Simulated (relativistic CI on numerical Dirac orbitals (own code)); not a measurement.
**Radial parameters of Rn LXXVIII**

Computed by Dirac-Coulomb-Breit CI, separate exchange-only KLI orbitals for each configuration, model QED (radiative potential, 1s self-energy scaled to tabulated hydrogen-like ionisation energies), unscaled Slater integrals (own radial code, finite nucleus).

Slater integrals F^k, G^k are unscaled and averaged over j, outside the closed core 1s2; ζ comes from projecting the Hamiltonian with its Breit term on Σ l·s of the shell.

- 2s2 2p5: ζ(2p) = 1.5147e+07 cm⁻¹; <r>(2p) = 0.0559, <r^2>(2p) = 0.003844 (bohr units).
- 2s2 2p4 3s: F^2(2p,2p) = 1.664e+06, ζ(2p) = 1.5296e+07, G^1(2p,3s) = 184960 cm⁻¹; <r>(2p) = 0.05566, <r^2>(2p) = 0.00381, <r>(3s) = 0.1471, <r^2>(3s) = 0.02484 (bohr units).
- 2s2 2p4 3p: F^2(2p,2p) = 1.6632e+06, ζ(2p) = 1.5295e+07, F^2(2p,3p) = 480130, G^0(2p,3p) = 197590, G^2(2p,3p) = 211390, ζ(3p) = 4.3122e+06 cm⁻¹; <r>(2p) = 0.05568, <r^2>(2p) = 0.003813, <r>(3p) = 0.1454, <r^2>(3p) = 0.02461 (bohr units).

Averages of the first 10 configurations, taken without configuration mixing, which lowers the lowest level and can move excited configurations by several eV; other configurations of the list can lie among them:

```csv
Configuration,Parity,States,Average energy above the lowest level (eV)
2s2 2p5,odd,6,940.6
2s 2p6,even,2,3432.1
2s2 2p4 3s,even,30,13357.7
2p6 3s,even,2,18338.8
2s2 2p4 3p,odd,90,14069.2
2p6 3p,odd,6,19034.6
2s2 2p4 3d,even,150,14623.2
2p6 3d,even,10,19588.9
2s 2p5 3s,odd,24,15810.4
2s 2p5 3p,even,72,16514.1
```

Time and hardware: the calculation behind this took 0.42 s of wall time on one thread (processor not recorded).
